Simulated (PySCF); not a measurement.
Highest harmonic wavenumber (cm⁻¹) of eight silicon and germanium compounds: PBE-D3(BJ) beside B3LYP-D3(BJ), computed with PySCF for isolated molecules in the bases named; differences from unrounded values. The eight are the first of their class met in an unordered collection, after screening for sound electronic states; none was chosen by its value. Each level has its own optimised geometry.

```csv
molecule,basis,B3LYP-D3(BJ)
"C₄H₁₀OSi, SMILES C1O[C@@]([SiH3])(C)C1",def2-SVP,3120
"C2H3Cl2FSi, SMILES FC([SiH3])=C(Cl)Cl",def2-SVP,2256
"CH3ClF2OSi, SMILES OC[Si](F)(F)Cl",def2-SVP,3792
"CH3Cl2NSi2, SMILES Cl[Si]1(Cl)N=C[SiH2]1",def2-SVP,3027
"C₄H₇ClSi, SMILES C[SiH2]C=C=CCl",def2-SVP,3197
"C2H10O2Si2, SMILES CC([SiH2]O)[SiH2]O",def2-SVP,3876
"Si(OMe)(SiH3) (CH6OSi2), SMILES O(C)[Si][SiH3] (connectivity only; charge and spin as stated), neutral, multiplicity 1",def2-SVP,3107
"CH6ClFOSi2, SMILES O[C@H]([SiH3])[Si@@H](F)Cl",def2-SVP,3764
```

**Question.** Estimate the PBE-D3(BJ) values and say how PBE-D3(BJ) differs from B3LYP-D3(BJ) over the set. (Estimate from the structure and the level; the computed values follow.)

**Answer.** 
```csv
molecule,PBE-D3(BJ),difference
"C₄H₁₀OSi, SMILES C1O[C@@]([SiH3])(C)C1",3062,-59
"C2H3Cl2FSi, SMILES FC([SiH3])=C(Cl)Cl",2196,-59
"CH3ClF2OSi, SMILES OC[Si](F)(F)Cl",3663,-128
"CH3Cl2NSi2, SMILES Cl[Si]1(Cl)N=C[SiH2]1",2954,-73
"C₄H₇ClSi, SMILES C[SiH2]C=C=CCl",3125,-72
"C2H10O2Si2, SMILES CC([SiH2]O)[SiH2]O",3765,-111
"Si(OMe)(SiH3) (CH6OSi2), SMILES O(C)[Si][SiH3] (connectivity only; charge and spin as stated), neutral, multiplicity 1",3045,-62
"CH6ClFOSi2, SMILES O[C@H]([SiH3])[Si@@H](F)Cl",3622,-142
```
PBE-D3(BJ) lies below B3LYP-D3(BJ) in 8 and above it in 0 of the eight; the mean signed difference is -88 and the largest -142 cm⁻¹.
